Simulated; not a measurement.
Results of a calculation; reference values are marked as such.
The copper ion Cu+, configuration [Ne] 3p6 3d10 4d2 (not the ground configuration).

Level of theory: scalar-relativistic Kohn-Sham, exchange-only LDA, spin-polarised, spherical densities, point nucleus; open shells are filled with parallel spins first (a radial shooting solver on a logarithmic mesh with Libxc functionals).

Energy parts (eV):
part                   energy
total              -44623.888
kinetic             45313.459
electron-nucleus  -106823.062
Hartree             18544.527
exchange            -1658.811

Orbitals (lengths in bohr, moments of r in powers of bohr):
orbital,occ.,eigenvalue (eV),<1/r>
1s down,1,-8873.778,29.11
1s up,1,-8873.778,29.11
2s up,1,-1094.910,6.320
2s down,1,-1094.873,6.320
2p up,3,-951.4608,6.211
2p down,3,-951.4329,6.211
3p up,3,-104.0045,1.876
3p down,3,-103.9577,1.876
3d up,5,-35.2039,1.536
3d down,5,-35.0973,1.541
4d up,2,-5.4433,0.2954
4d down,0,-2.4551,0.2626

The highest occupied level is 4d up at -5.443 eV. Summed over all electrons, <r^2> = 56.34 bohr^2, which gives a Langevin (diamagnetic) susceptibility term of -44.6 x 10^-6 cm^3/mol.

Time and hardware: the calculation behind this took 0.09 s on one thread (processor not recorded).
